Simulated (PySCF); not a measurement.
**Computed structure and properties of Th(NH)2**

System: Th(NH)2 (singlet); start: displaced along the imaginary mode (C2v). Method: PySCF 2.14.0, RKS PBE, Th Stuttgart RSC 1997 with ECP60, N def2-SVP, H def2-SVP; non-relativistic Hamiltonian with scalar-relativistic core potentials where named; density fitting; no spin-orbit coupling.

Input of the relaxation:

```python
mol = gto.M(atom='''
Th     0.01929    -0.00033    -0.00000
N     -0.14185     0.00239     2.02846
H     -0.24996     0.00422     3.06257
N     -0.14185     0.00239    -2.02846
H     -0.24996     0.00422    -3.06257''',
    basis={'Th': 'Stuttgart RSC 1997', 'N': 'def2-SVP', 'H': 'def2-SVP'},
    ecp={'Th': 'Stuttgart RSC 1997'},
    charge=0, spin=0)
mf = dft.RKS(mol, xc='PBE')
mf.grids.atom_grid = (50, 194)  # f atoms: unpruned, at least (60, 302)
mf = mf.density_fit()  # fitting sets: Th AutoAux, N def2-universal-JKFIT, H def2-universal-JKFIT
mf.conv_tol = 1e-08; mf.max_cycle = 55
mf.kernel(dm0)  # dm0: converged density of the start geometry
# quasi-Newton relaxation in Cartesian coordinates to a largest gradient under 0.00045 Eh/bohr, steps kept in the point group
```

Run from Python with OMP_NUM_THREADS=2; the lines above give its settings. Where DIIS fails, smearing, a level shift and second-order steps follow.
It took 110 s on 2 threads of Arm Neoverse V1, with other jobs on the host, from the converged density of the start.

Course of the relaxation:

```csv
step,energy above end (eV),largest force component within the symmetry (eV/Å)
0,0.7341,0.338
1,0.7179,0.413
2,0.5442,0.904
3,0.3369,1.710
4,0.2987,1.748
5,0.2318,1.158
6,0.1928,0.618
7,0.1567,0.429
10,0.0351,0.443
11,0.0149,0.470
12,0.0019,0.178
13,0.0003,0.089
14,0.0000,0.022
15,0.0000,0.011
```
(The steps between are left out.)

Relaxed geometry (C2v):

```xyz
5

Th    1.0386   -0.0175    0.0000
N    -0.0645    0.0011    1.6620
H    -0.8369    0.0141    2.3416
N    -0.0645    0.0011   -1.6620
H    -0.8369    0.0141   -2.3416
```

| contact | Å |
| --- | --- |
| Th1–N2 (NH) | 1.995 |
| Th1–N4 (NH) | 1.995 |

On the finer grid (75, 302):

```
HOMO                                                          : -4.66 eV
LUMO                                                          : -2.60 eV
Dipole about the centre of mass                               : 4.40 D
Set of Mulliken populations of Th1 outside the core potential : s 4.17, p 12.01, d 12.24, f 0.93
D3(BJ) dispersion energy (not in the energies)                : -0.105 eV
```

| atom | Mulliken (e) | Löwdin (e) | spin (e) |
| --- | --- | --- | --- |
| Th1 | 0.64 | -0.27 | 0.00 |
| N2 | -0.42 | 0.05 | 0.00 |
| H3 | 0.10 | 0.09 | 0.00 |
| N4 | -0.42 | 0.05 | 0.00 |
| H5 | 0.10 | 0.09 | 0.00 |

A rough frequency check found all modes real, so this is a minimum.

Rigid scan of NH along the line from its metal:

| distance to N2 (Å) | energy (eV) |
| --- | --- |
| 1.69 | 2.078 |
| 1.79 | 0.800 |
| 1.89 | 0.175 |
| 1.99 | 0.000 |
| 2.09 | 0.133 |
| 2.19 | 0.467 |
| 2.39 | 1.453 |
| 2.69 | 3.078 |

One start shape was tried, so this needn't be the lowest isomer.

No other spin state of this charge was computed.
